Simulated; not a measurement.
Starting geometry of a relaxation: SnH4 (intended: SMILES [SnH4]), every atom displaced at random, sigma 0.40 A.

```xyz
5

Sn     0.5468    -0.2390    -0.0167
H     -0.8945     1.0630    -0.0737
H     -0.6140    -1.0282    -1.0491
H     -1.0884    -0.4055     0.7683
H      2.0500     0.6098     0.3711
```
Charge 0, spin multiplicity 1.

Where does a relaxation with r2SCAN0/def2-TZVP with def2 ECPs, restricted take it?

After 7 energy evaluations the energy has fallen by 3.33 eV and the intended bonds are there. The end point (Td): minimum.

Final geometry:
```xyz
5

Sn     0.0000     0.0000     0.0000
H     -0.7372     1.4794    -0.3776
H     -0.1649    -1.0640    -1.3096
H     -0.7438    -0.6689     1.3688
H      1.6458     0.2537     0.3183
```

Bonds are judged by distance (1.2 times the sum of covalent radii, 1.32 for bridging hydrogen, 1.5 where pieces are held stiffly; atoms across a flat four-ring of two O, N, S or halogen bridges, and doubly bridged s-block atoms, are not joined).
